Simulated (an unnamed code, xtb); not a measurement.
PBE-D3(BJ) against CCSD(T) for BClH, multiplicity 2. Each level is taken at its own relaxed geometries (xtb for GFN1-xTB; the unnamed code for the rest; where no basis is named, def2-TZVP; correlated levels with the program's default frozen cores; DFT functionals carry a dispersion term only where D3 is named; B3LYP without a tag has the VWN-RPA local term).

The structure compared is the lowest at CCSD(T) among those that both levels reach and that pass the checks made (modes over 15 cm⁻¹, clear bonding, no singlet with degenerate open orbitals and, where defined, T1 under 0.022 for singlets or 0.03 for open shells and <S²> within 0.1 of the pure value). Its geometry at CCSD(T):

```xyz
3

B     -0.2201     0.4323     0.0268
Cl     1.3965    -0.1531    -0.0011
H     -1.1764    -0.2793    -0.0257
```
Charge 0, spin multiplicity 2.

| quantity | GFN1-xTB | BLYP/6-31G* | B3LYP/6-31G* | PBE-D3(BJ) | MP2 | CCSD(T) | PBE-D3(BJ) − CCSD(T) |
|---|---|---|---|---|---|---|---|
| mean B–H bond (Å) | 1.201 | 1.202 | 1.194 | 1.201 | 1.189 | 1.193 | +0.008 |
| mean Cl–B bond (Å) | 1.721 | 1.744 | 1.731 | 1.718 | 1.715 | 1.720 | -0.002 |
| highest mode (cm⁻¹) | 2378 | 2596 | 2668 | 2572 | 2703 | 2651 | -79 |
| harmonic zero-point energy (kcal/mol) | 5.97 | 6.16 | 6.33 | 6.11 | 6.43 | 6.32 | -0.20 |

The ab initio and DFT runs are unrestricted. Only some starts were tried; other isomers or loose complexes may lie lower. Modes are matched by rank, not by symmetry. 

CCSD(T) is a level with limits of its own, so these are differences from it and not errors. Differences are taken before rounding.
Like structures have the same bonds, angles within 12° and torsions within 30°; open shells and d-metal species must also agree within 0.045 Å and 12 % in the top mode, and such a diatomic may not be both longer by over 0.015 Å and stiffer by over 3 % at one level, to screen out the grossest mismatches of electronic state.
GFN1-xTB: This xTB method has no spin polarisation; the multiplicity only sets the occupations.
Bonds are judged by distance (1.2 times the sum of covalent radii, 1.32 for bridging hydrogen, 1.5 where pieces are held stiffly; atoms across a flat four-ring of two O, N, S or halogen bridges, and doubly bridged s-block atoms, are not joined).
